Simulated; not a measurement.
Pb₄S₃. The state is a singlet with charge 0. Geometry r2SCAN-D4/def2-SVP, basis def2-TZVP.

```xyz
7

Pb   -1.507   -1.884    0.881
Pb   -0.806    0.756   -1.650
Pb    2.731    0.630   -0.492
Pb    1.016   -0.090    1.891
S     0.594    2.070    0.276
S    -2.855   -0.094   -0.286
S     0.826   -1.388   -0.620
```

```
run  HOMO (eV)  LUMO (eV)
  A      -4.69      -3.13
  B      -5.04      -2.80
  C      -4.84      -2.99
  D      -4.52      -3.14
  E      -5.18      -2.66
```

In the def2 sets Pb takes a core potential; there is no spin–orbit coupling. B3LYP takes the VWN-RPA correlation. HSE06 is defined as in plane-wave codes, on full-range PBE exchange. Another isomer (singlet) lies 1.12 eV lower at PBE0-D4/def2-TZVP; other spin states weren't run for this one.

The runs used B3LYP, HSE06, PBE, PBE0, r2SCAN. Estimate which is which.

A r2SCAN (0 % exact exchange); B B3LYP (20 % exact exchange); C HSE06 (range-separated); D PBE (0 % exact exchange); E PBE0 (25 % exact exchange). Exact exchange lowers occupied and raises empty levels; among semilocal functionals meta-GGAs tend to open the gap a little, and such runs are hard to tell apart. The gap grows from 1.38 eV (PBE) to 2.52 eV (PBE0). The restricted singlet is unstable towards broken spin symmetry in Hartree–Fock (as tested in another run); at r2SCAN-D4/def2-TZVP, B3LYP-D4/def2-TZVP, HSE06-D4/def2-TZVP, PBE-D4/def2-TZVP and others this wasn't settled.

Timing: 5 timed runs behind this (inputs of 7 atoms) took 8 to 21 s of wall time each (median 17 s), on 4 threads of Arm Neoverse V1. Among them: PBE-D4/def2-TZVP single point, 8 s; B3LYP-D4/def2-TZVP single point, 17 s; r2SCAN-D4/def2-TZVP single point, 17 s; PBE0-D4/def2-TZVP single point, 21 s. Each time covers all that its run computed. The hosts were shared, and the program was a development build.
